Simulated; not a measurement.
Nudged elastic band run: ClF₂GeH₃

The input (input.yaml):

```yaml
crystal:
  periodic: [false, false, false]
  atoms:
    - { symbol: Ge, position_ang: [0.488286, 0.052064, 0.002492] }
    - { symbol: Cl, position_ang: [0.78002, -0.05555, 2.098025] }
    - { symbol: F, position_ang: [2.012397, -0.047602, -0.745716] }
    - { symbol: H, position_ang: [-0.245248, 1.286527, -0.451683] }
    - { symbol: F, position_ang: [-0.33604, -1.350736, -0.491785] }
    - { symbol: H, position_ang: [-3.053414, -0.170996, 1.018757] }
    - { symbol: H, position_ang: [-2.835801, 0.180193, 1.64151] }
basis:
  gaussian: { orbitals: def2-SVP }
hamiltonian:
  xc: hf
neb:
  order_check: false
  images: 7
  f_tol: 0.05
  max_iterations: 3
  final_atoms:
    - { symbol: Ge, position_ang: [-0.63648549, -0.14115531, -0.50885092] }
    - { symbol: Cl, position_ang: [-0.62057099, 0.96367911, 3.03535984] }
    - { symbol: F, position_ang: [0.46764275, -0.84483118, 0.61189848] }
    - { symbol: H, position_ang: [-0.27657427, 1.31947981, -0.67080091] }
    - { symbol: F, position_ang: [-0.28678004, -0.94235388, -1.98144121] }
    - { symbol: H, position_ang: [-2.03974225, -0.52001219, -0.08860691] }
    - { symbol: H, position_ang: [0.20271028, 0.05909363, 2.67404162] }
  initial_path:
    images:
      - { positions_ang: [[0.488286, 0.052064, 0.002492], [0.78002, -0.05555, 2.098025], [2.012397, -0.047602, -0.745716], [-0.245248, 1.286527, -0.451683], [-0.33604, -1.350736, -0.491785], [-3.053414, -0.170996, 1.018757], [-2.835801, 0.180193, 1.64151]] }
      - { positions_ang: [[0.36778516, 0.03824188, 0.00349857], [0.5773958, -0.04018403, 2.21757853], [1.9088755, -0.03845114, -0.69182228], [-0.36182895, 1.28049258, -0.46988908], [-0.44753126, -1.35635356, -0.50867548], [-2.72942771, -0.12693188, 0.90522307], [-2.50506856, 0.13708616, 1.61568667]] }
      - { positions_ang: [[0.24728433, 0.02441976, 0.00450514], [0.3747716, -0.02481806, 2.33713207], [1.805354, -0.02930028, -0.63792856], [-0.4784099, 1.27445815, -0.48809516], [-0.55902251, -1.36197111, -0.52556596], [-2.40544141, -0.08286777, 0.79168914], [-2.17433611, 0.09397931, 1.58986334]] }
      - { positions_ang: [[0.12678349, 0.01059763, 0.00551171], [0.1721474, -0.00945209, 2.4566856], [1.7018325, -0.02014942, -0.58403484], [-0.59499084, 1.26842373, -0.50630125], [-0.67051377, -1.36758867, -0.54245645], [-2.08145512, -0.03880365, 0.67815521], [-1.84360367, 0.05087247, 1.56404001]] }
      - { positions_ang: [[0.00628266, -0.00322449, 0.00651828], [-0.03047679, 0.00591388, 2.57623913], [1.598311, -0.01099856, -0.53014112], [-0.71157179, 1.2623893, -0.52450733], [-0.78200502, -1.37320622, -0.55934693], [-1.75746882, 0.00526047, 0.56462129], [-1.51287123, 0.00776562, 1.53821668]] }
      - { positions_ang: [[-0.15440938, -0.03770719, -0.12232402], [-0.17800034, 0.24535519, 2.69101931], [1.31564394, -0.21945672, -0.24463122], [-0.60282241, 1.27666193, -0.56108072], [-0.65819878, -1.26549314, -0.9148705], [-1.82803718, -0.1260577, 0.40131424], [-1.08397585, 0.02059762, 1.82217292]] }
      - { positions_ang: [[-0.31510141, -0.0721899, -0.25116632], [-0.32552389, 0.48479649, 2.80579949], [1.03297688, -0.42791487, 0.04087868], [-0.49407303, 1.29093456, -0.59765412], [-0.53439253, -1.15778005, -1.27039407], [-1.89860554, -0.25737586, 0.23800719], [-0.65508047, 0.03342963, 2.10612915]] }
      - { positions_ang: [[-0.47579345, -0.1066726, -0.38000862], [-0.47304744, 0.7242378, 2.92057967], [0.75030981, -0.63637302, 0.32638858], [-0.38532365, 1.30520719, -0.63422751], [-0.41058629, -1.05006697, -1.62591764], [-1.96917389, -0.38869402, 0.07470014], [-0.2261851, 0.04626163, 2.39008539]] }
      - { positions_ang: [[-0.63648549, -0.14115531, -0.50885092], [-0.62057099, 0.96367911, 3.03535984], [0.46764275, -0.84483118, 0.61189848], [-0.27657427, 1.31947981, -0.67080091], [-0.28678004, -0.94235388, -1.98144121], [-2.03974225, -0.52001219, -0.08860691], [0.20271028, 0.05909363, 2.67404162]] }
```

Launched with:

```bash
$ dft run input.yaml --threads 1 --pin off --max-ram 2048MiB --backend cpu --events-out ev --progress --plain --runs-dir out
```

Output, in part (warnings, iteration lines):

```
NEB end point (image 0): max|allowed force component| = 1.502e-2 eV/Å (the criterion of neb.relax_end_points is 1.000e-2)
NEB end point (image 8): max|allowed force component| = 3.581e-3 eV/Å (the criterion of neb.relax_end_points is 1.000e-2)
NEB iter   1: max|band force component| = 3.391e1 eV/Å  barrier→ = 11.2491 eV  barrier← = 11.0338 eV  Δτ_max = 0.2000 Å  (304 SCF iters)
NEB iter   2: max|band force component| = 6.722e0 eV/Å  barrier→ = 2.7444 eV  barrier← = 2.5291 eV  Δτ_max = 0.2000 Å  (239 SCF iters)
NEB iter   3: max|band force component| = 3.451e0 eV/Å  barrier→ = 2.5203 eV  barrier← = 2.3051 eV  Δτ_max = 0.1989 Å  (230 SCF iters)
Error: NEB band did not converge after 3 iterations: max|band force component| = 3.45e0 eV/Å (threshold 5.0e-2); raise `neb.max_iterations` in a new run, which can start from the last band evaluated (`neb.initial_path`, with `crystal.atoms` and `neb.final_atoms` set to its first and last images), …
```

It did not converge within its limit. The band didn't meet its force threshold, so its energies are provisional: the largest band force was still 3.45 eV/Å, and over the last iterations the top moved between 2.52 and 11.25 eV. The orbitals stay closed-shell, which can raise the energy where a bond breaks towards radicals; this wasn't checked here.

Final band (atoms are numbered from 1 in the order of the input):

| image | path coordinate (Å) | energy (eV) | Ge1–Cl2 (Å) | H6–H7 (Å) | Ge1–H6 (Å) |
| --- | --- | --- | --- | --- | --- |
| 0 | 0.00 | 0.00 | 2.12 | 0.75 | 3.69 |
| 1 | 0.62 | 0.02 | 2.11 | 0.74 | 3.20 |
| 2 | 1.24 | 0.18 | 2.14 | 0.75 | 2.75 |
| 3 | 1.86 | 0.89 | 2.24 | 0.79 | 2.27 |
| 4 | 2.47 | 2.52 | 2.49 | 0.83 | 1.81 |
| 5 | 3.42 | 1.67 | 3.03 | 1.51 | 1.49 |
| 6 | 4.38 | 1.05 | 3.56 | 1.97 | 1.51 |
| 7 | 5.35 | 0.61 | 3.70 | 2.76 | 1.51 |
| 8 | 6.32 | 0.22 | 3.71 | 3.61 | 1.51 |

Run time: 33 s on 1 thread of Arm Neoverse V2, on a shared host, peak memory 0.19 GiB.
